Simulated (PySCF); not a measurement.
## ZnMe2: computed shieldings and shifts

ZnMe2, C2H6Zn, point group D3.

Bonds: Zn1-C2 1.946 Å, Zn1-C6 1.946 Å. C2 carries H3, H4, H5; C6 carries H7, H8, H9.

GIAO calculations in PySCF 2.14 on the PBE0-D3(BJ)/def2-SVP structure: isolated species, non-relativistic, equivalent atoms averaged; basis pcSseg-1 (pcSseg-2 on Zn).

(1) Give the isotropic shieldings (ppm) with B3LYP, PBE, PBE0.

(2) And the chemical shifts, against references computed in the same way?

(3) Which part of the shielding of Zn1 depends on the functional?

(4) What couplings does PBE/pcJ-1 (pcSseg-1 on Zn) give?

Answers

(1) 
| atoms | environment | B3LYP | PBE | PBE0 |
| --- | --- | --- | --- | --- |
| Zn1 | Zn bonded to 2 C | 1415 | 1368 | 1448 |
| C2/C6 | carbon bonded to Zn, 3 H | 191.3 | 190.8 | 197.1 |
| H3/H4/H5/H7/H8/H9 | hydrogen on a carbon bonded to Zn | 31.77 | 31.53 | 31.70 |
| HOMO–LUMO gap (eV) | – | 7.26 | 5.89 | 7.82 |

(2) 
```json
{"atoms": "C2/C6", "nucleus, reference": "$^{13}$C, TMS", "B3LYP": "-12.0", "PBE": "-10.8", "PBE0": "-12.7"}
{"atoms": "H3/H4/H5/H7/H8/H9", "nucleus, reference": "$^{1}$H, TMS", "B3LYP": "-0.39", "PBE": "-0.33", "PBE0": "-0.43"}
```

(3) Diamagnetic: B3LYP 2524, PBE 2524, PBE0 2524 ppm; paramagnetic: B3LYP -1109, PBE -1155, PBE0 -1076 ppm. The diamagnetic part, set mainly by inner electrons, hardly moves; the paramagnetic part goes with low-lying magnetically allowed excitations and carries the spread.

(4) $^{1}J$(C2,H3) = 120.1, $^{2}J$(C2,C6) = 18.4, $^{2}J$(H3,H4) = -12.2 Hz (averaged over equivalent pairs; isotopes $^{13}$C, $^{1}$H).

Wall time of the runs with 9 atoms in the input: B3LYP/pcSseg-1 Zn:pcSseg-2 NMR shielding, 5.9 s; PBE/pcSseg-1 Zn:pcSseg-2 NMR shielding, 7.8 s; PBE0/pcSseg-1 Zn:pcSseg-2 NMR shielding, 8 s; PBE/pcJ-1 Zn:pcSseg-1 indirect spin-spin coupling, 11 s. They ran on one thread (processor not recorded). Each time covers all that its run computed.
